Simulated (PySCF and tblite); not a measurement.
The numbers below are computed, except where a source is named.
5 regioisomers of C8H11ClO2Si:

| isomer | SMILES |
| --- | --- |
| A | [CH3:1][Si:2]([CH3:3])([CH3:4])[c:5]1[cH:6][c:7](=[O:8])[c:9]([Cl:10])[cH:11][o:12]1 |
| B | [CH3:1][Si:2]([CH3:3])([CH3:4])[c:5]1[cH:6][o:7][cH:8][c:9]([Cl:10])[c:11]1=[O:12] |
| C | [CH3:1][Si:2]([CH3:3])([CH3:4])[c:5]1[c:6]([Cl:7])[o:8][cH:9][cH:10][c:11]1=[O:12] |
| D | [CH3:1][Si:2]([CH3:3])([CH3:4])[c:5]1[cH:6][c:7](=[O:8])[cH:9][c:10]([Cl:11])[o:12]1 |
| E | [CH3:1][Si:2]([CH3:3])([CH3:4])[c:5]1[o:6][cH:7][cH:8][c:9](=[O:10])[c:11]1[Cl:12] |

Each isomer is a Boltzmann average at 298.15 K over at most 3 conformers: GFN2-xTB geometries, energies PBE0/6-31G* (D3(BJ) added where defined), GFN2-xTB thermal terms. Programs: PySCF with density fitting and tblite.

Question: Rank the isomers by free energy at 298.15 K.

Answer: 
```json
{"isomer": "B", "ΔG (kcal/mol)": "0.0", "ΔE, lowest conformer": "0.0", "conformers": "1", "largest weight %": "100", "rms dipole (D)": "3.88"}
{"isomer": "C", "ΔG (kcal/mol)": "1.5", "ΔE, lowest conformer": "1.3", "conformers": "2", "largest weight %": "85", "rms dipole (D)": "2.32"}
{"isomer": "D", "ΔG (kcal/mol)": "2.6", "ΔE, lowest conformer": "3.7", "conformers": "1", "largest weight %": "100", "rms dipole (D)": "4.35"}
{"isomer": "E", "ΔG (kcal/mol)": "3.2", "ΔE, lowest conformer": "3.6", "conformers": "1", "largest weight %": "100", "rms dipole (D)": "5.00"}
{"isomer": "A", "ΔG (kcal/mol)": "3.7", "ΔE, lowest conformer": "4.8", "conformers": "1", "largest weight %": "100", "rms dipole (D)": "5.73"}
```

At least one structure keeps an imaginary mode at the tight-binding level. The search found a single conformer for at least one isomer; other rotamers may be missing.

Timing: the run behind this (23 atoms in its input) took 7.3 min on one thread of Intel Xeon 6975P-C, with a peak memory of 1.2 GiB. The host was shared with other jobs, which can slow a run.
